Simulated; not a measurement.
Reactions of BH4InTe, SMILES `[InH2][BH][TeH]`.

Calculated with an electronic-structure code (gas phase, PBE0-D4/def2-TZVP geometries, no zero-point term in ΔE). CCSD(T)/CBS is the MP2 limit (def2-TZVPP, def2-QZVPP) plus CCSD(T) − MP2 in def2-TZVPP, frozen cores. This one scheme is used for every species. Functionals use def2-TZVPP. B3LYP here is the variant with VWN-RPA as its local correlation; programs differ in this. Elements past krypton have def2 core potentials. For Ge, In, Te outer-core shells are correlated without core-valence functions, which leaves a few kJ/mol of doubt a bond. Scalar relativity is left out up to krypton. One conformer a species, not always the lowest. Close contacts that the SMILES don't draw, and that count in the energies: S···B 2.08 Å in `B[SiH](F)S`; S···B 2.09 Å in `B[SiH](F)[S][InH2]`.

| reaction | ωB97M-V (kJ/mol) | MP2/CBS(def2) (kJ/mol) | ωB97X-V (kJ/mol) | B3LYP-D4 (kJ/mol) | CCSD(T)/CBS(def2) (kJ/mol) |
| --- | --- | --- | --- | --- | --- |
| `[InH2][BH][TeH]` + `C[SiH2]C=O` → `O=C[SiH2][CH2][InH2]` + `B[TeH]` | 11 | 9 | 12 | 14 | 12 |
| `[InH2][BH][TeH]` + `B[SiH](F)S` → `B[SiH](F)[S][InH2]` + `B[TeH]` | -129 | -149 | -128 | -122 | -139 |
| `[InH2][BH][TeH]` + `[OH][GeH2][F]` → `[F][GeH2][InH2]` + `OB[TeH]` | -122 | -107 | -117 | -125 | -108 |
| `[InH2][BH][TeH]` + `F[SiH3]` → `F[SiH2][InH2]` + `B[TeH]` | -15 | -2 | -16 | -17 | -6 |
| `[InH2][BH][TeH]` + `CC(C)(C)N` → `CC(C)(C)[NH][InH2]` + `B[TeH]` | -17 | -26 | -18 | -21 | -21 |
| `[InH2][BH][TeH]` + `OBF` → `FB[O][InH2]` + `B[TeH]` | -60 | -60 | -63 | -59 | -59 |
| `[InH2][BH][TeH]` + HCl → `[Cl][InH2]` + `B[TeH]` | -131 | -126 | -133 | -132 | -124 |

Largest T1 diagnostic: 0.016, for `[InH2][BH][TeH]`.

Wall times of runs on species here (2 to 18 atoms): PBE0-D4/def2-TZVPP single point (17 runs), 0.2 to 6.5 s each on 2 to 4 threads, plus one NVIDIA H100 GPU for 2 of the runs; PBE0-D4/def2-TZVP vibrational analysis (15 runs), 1.5 s to 5.1 min each on 2 to 4 threads. They ran on various AMD EPYC, Arm Neoverse and Intel Xeon processors (where recorded). Some hosts and some GPUs were shared, so the times are rough. The program was a development build.
